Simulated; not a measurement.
**Four-centre ligand exchange**

Start structure (SnNH₇O, singlet), relaxed at PBE0-D4/def2-TZVP:

```csv
atom,x (Å),y (Å),z (Å)
Sn1,1.1496,0.3221,0.2368
O2,-0.0921,-0.7476,1.3712
H3,0.6523,1.9442,0.0669
H4,1.5939,-0.4888,-1.1958
H5,2.5393,0.3194,1.2777
H6,-1.6250,-0.5509,-0.1541
N7,-1.2958,-0.0099,-0.9471
H8,0.3404,-1.0043,2.1882
H9,-1.8977,0.7952,-1.0632
H10,-1.3649,-0.5794,-1.7807
```

The step: SnH₄O ([OH][SnH3]) + NH₃ → SnNH₅ ([NH2][SnH3]) + H₂O; bonds formed: Sn1–N7, O2–H6; bonds broken: Sn1–O2, H6–N7. Program: an electronic-structure code. Basis: def2-TZVPP and def2-QZVPP. Cores are frozen in the correlated methods. Filled d shells of the heavier atoms are correlated. Core potentials replace the inner electrons of the atoms past krypton. The def2 sets are not built for correlating such inner shells, so the correlated values are less sure here. Extrapolation: Hartree–Fock as exp(−7.88 √X), correlation as X^−2.97. Energies below are by CCSD(T) at an estimated basis limit (MP2 extrapolated from triple and quadruple zeta, plus CCSD(T) − MP2 in triple zeta).

Task: What are the electronic barrier and the energy of the step, from the start structure to the end structure? (An estimate is asked for; the value comes from the calculation.)

Result: The calculation gives: Barrier 22.52 kcal/mol; step energy 5.94 kcal/mol (uphill); reverse barrier, their difference, 16.59 kcal/mol. Barrier and step energy count from the start structure, the reverse barrier from the end structure.

The saddle point: One imaginary mode of 913i cm⁻¹.
```
  pair  start (Å)  saddle (Å)  end (Å)
Sn1–N7       2.74        2.19     2.06
 O2–H6       2.17        1.29     0.98
Sn1–O2       1.99        2.31     3.38
 H6–N7       1.01        1.21     1.90
```

Zero-point energy (harmonic, PBE0-D4): ZPE is 44.66 kcal/mol at the start and 42.39 kcal/mol at the saddle, so the barrier goes from 22.52 to 20.26 kcal/mol.

First-order rate constant out of the start structure at 298 K by transition-state theory, with harmonic vibrational free energies alone and no tunnelling: ΔA‡ = 21.36 kcal/mol, so k = (kB T/h) exp(−ΔA‡/kB T) ≈ 10^-3 s⁻¹ (an order of magnitude at best: rotation, the number of equivalent paths and anharmonicity are left out).

The T1 diagnostic stays at or below 0.013.

Labels in which every atom is bracketed show which atoms are joined, not bond orders.

For scale, one of the runs: CCSD(T)/def2-TZVPP, 210 basis functions, launched by `dft run in.yaml --threads 4 --pin off --events-out ev --progress --plain --max-ram 9574MiB`. Time: 70 s of wall clock on 4 CPU threads of an Arm Neoverse V2; the host was shared. Peak host memory: 3.3 GiB.
